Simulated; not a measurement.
Born–Oppenheimer molecular dynamics of C3H6OSi (11 atoms, charge 0, multiplicity 1). It starts at the highest image of a converged band. Of that band: Neighbouring images differ by up to 2.5 eV, so the band resolves the path poorly. A vibrational analysis at the climbing image gives one clearly imaginary mode, 1133i cm⁻¹: a first-order saddle point.

Theory: RKS B3LYP-D4/6-31G.

```yaml
ensemble: NVE (velocity Verlet)
time_step: 0.5 fs
steps_asked: 160
starting_velocities_drawn_for: 300 K
seed: 3981
```

First frame:

```xyz
11
Properties=species:S:1:pos:R:3
C -0.340 -1.695 1.614
C -0.019 -0.560 0.761
C 0.260 0.411 0.052
Si 0.510 2.043 -1.219
O -0.521 1.629 -2.560
H 0.502 -1.962 2.261
H -0.591 -2.578 1.012
H -1.205 -1.482 2.255
H -0.017 1.712 0.315
H 1.955 1.676 -1.497
H -0.469 0.749 -2.975
```

Task: How far do the bonds stretch over the last three quarters of this one trajectory? (Pairs bonded in most of those frames.)

Result: 
```tsv
bond	mean (Å)	spread (Å)	shortest	longest
C1–C2	1.463	0.017	1.43	1.49
C1–H6	1.098	0.029	1.06	1.14
C1–H7	1.097	0.012	1.08	1.12
C1–H8	1.102	0.023	1.06	1.14
C2–C3	1.220	0.009	1.21	1.24
C3–H9	1.083	0.034	1.03	1.16
Si4–O5	1.747	0.018	1.71	1.77
Si4–H10	1.576	0.018	1.54	1.61
O5–H11	0.978	0.024	0.94	1.01
```

Mean temperature of the second half: 1146 K. The conserved energy stayed within 0.21 meV per atom of its start (net change 0.051 meV per atom), so the integration is sound. The kinetic energy rose, since the run started high on the potential surface and went downhill. It ends in pieces (C3H4 + H2OSi), so much of that is their flight and rotation, not heat. A run of 0.08 ps of so small a system gives no equilibrium averages. The orbitals stay closed-shell, which can raise the energy where a bond breaks towards radicals; this wasn't checked here. Limits of this set-up: no polarisation functions.

Run time: 7.5 min on 1 thread of Arm Neoverse V2, on a shared host, peak memory 0.13 GiB.
